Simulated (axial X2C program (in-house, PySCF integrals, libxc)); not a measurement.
**Testing model relations on FrP**

A bond curve at the CCSD(T) level, two-component, was computed with an in-house all-electron X2C program for linear molecules (integrals from PySCF) (basis Fr dyall-cv3z [16s18p12d6f1g], P dyall-v3z [8s7p2d1f] (cores contracted in-house)) for the state Ω = 1 (⟨Sz⟩ = 1.00, ⟨Lz⟩ = 0.00 at HF). Its fit gives Re = 3.3616 Å, ωe = 159.9 cm⁻¹, ωexe = 0.539 cm⁻¹ and αe = 2.479e-04 cm⁻¹; the masses are 223.0197 and 30.9738 u. Two-component means X2C with spin–orbit coupling and atomic mean-field Coulomb and Gaunt terms.

Correlated methods: 14 electrons correlated (number of frozen shells: Fr 5 s, 4 p, 3 d, 1 f; P 2 s, 1 p), 266 virtual spin orbitals or spinors in MP2, 90 natural virtuals in coupled cluster.

(1) Find the reduced mass, Be and the force constant.

(2) Estimate De from a Morse curve and compare with the computed well depth of 0.949 eV to Fr + P.

(3) A Morse curve ties αe to the other constants (Pekeris). How well does that hold?

(4) Estimate the centrifugal constant by the Kratzer relation.

(5) Where do the fundamental and the first overtone lie?

The state is a single determinant with fixed occupations, the lowest that a limited PBE0 search found. Dissociation energies refer to the lowest single-determinant-based atoms at the same level and basis. Coupled cluster ran in a truncated set of natural virtual spinors; the MP2 energy of the rest was added. (T) has no such correction and the atoms are truncated less, which lowers De at CCSD(T) by a hundredth of an eV or more. PBE0 can misorder states that lie within some tenths of an eV, so this need not be the ground state of the molecule. The nearest other 2c determinant of the search, Ω = 2, lies 0.37 eV up at the distance of the search. With several unpaired electrons one determinant need not be a pure state. Open-shell Ω = 0 determinants with evenly filled partner blocks cannot be reached by this program, so the Ω shown need not be the lowest component. This is the Ω = 1 component of a π² triplet; the 0⁺ component is not one determinant and can lie lowest.

Results:

(1) From the CCSD(T) values: μ = 27.1966 u. Be = 16.8576/(μ Re²) = 0.05485 cm⁻¹. k = 5.8918×10⁻⁷ μ ωe² = 0.41 mdyn/Å.

(2) De(Morse) = ωe²/(4ωexe) = 1.470 eV against 0.949 eV computed, a ratio of 1.55. The extrapolation overshoots: the well softens faster than a Morse curve, or the lowest atomic limit lies below the one to which the curve heads.

(3) αe(Morse) = 6Be²/ωe × (√(ωexe/Be) − 1) = 2.410e-04 cm⁻¹; the CCSD(T) curve gives 2.479e-04 cm⁻¹, a ratio of 0.97.

(4) D = 4Be³/ωe² = 2.58e-08 cm⁻¹.

(5) ν(1←0) = ωe − 2ωexe = 158.8 cm⁻¹; ν(2←0) = 2ωe − 6ωexe = 316.6 cm⁻¹.

The calculation behind this (2 atoms in its input) took 48 s on one thread of AMD EPYC 9B45 (Zen 5). The host was shared, so the time is rough.
